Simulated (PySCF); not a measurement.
AuCl (SMILES [Cl][Au]), singlet, geometry from GFN2-xTB (such geometries of metal compounds can be far from the true shape) (core potentials on Au).

The PySCF input:
```python
from pyscf import gto, scf, mcscf
import numpy

mol = gto.M(
    atom='''
Au   -0.00000000   -0.00000000   -0.39614556
Cl    0.00000000    0.00000000    1.84091171
''',
    basis='def2-svp',
    ecp={'Au': 'def2-svp'},
    verbose=4,
)

mf = scf.RHF(mol)
mf.kernel()
mc = mcscf.CASSCF(mf, 6, 6)
mc.fix_spin_(ss=0.0)
mc.kernel()
occ = numpy.linalg.eigvalsh(mc.fcisolver.make_rdm1(mc.ci, mc.ncas, mc.nelecas))[::-1]
ss = mc.fcisolver.spin_square(mc.ci, mc.ncas, mc.nelecas)[0]
print('natural occupations', occ.round(4), ' <S^2>', round(ss, 4))
```

**Question.** What is the computed SCF-reference Mulliken (on the basis functions themselves) charges in atom order (CASSCF(6,6)/def2-SVP (PySCF))?

**Answer.** Au1 0.43, Cl2 -0.43

**Question.** Give the number of basis functions at the level CASSCF(6,6)/def2-SVP.

**Answer.** 50

**Question.** What is the computed SCF-reference HOMO-LUMO gap (CASSCF(6,6)/def2-SVP)?

**Answer.** 10.13 eV

**Question.** Give the SCF-reference HOMO energy at the level CASSCF(6,6)/def2-SVP.

**Answer.** -10.70 eV

**Question.** What is the computed total energy (CASSCF(6,6)/def2-SVP)?

**Answer.** -594.2051 Eh

**Question.** What is the computed SCF-reference dipole moment (CASSCF(6,6)/def2-SVP)?

**Answer.** 5.22 D
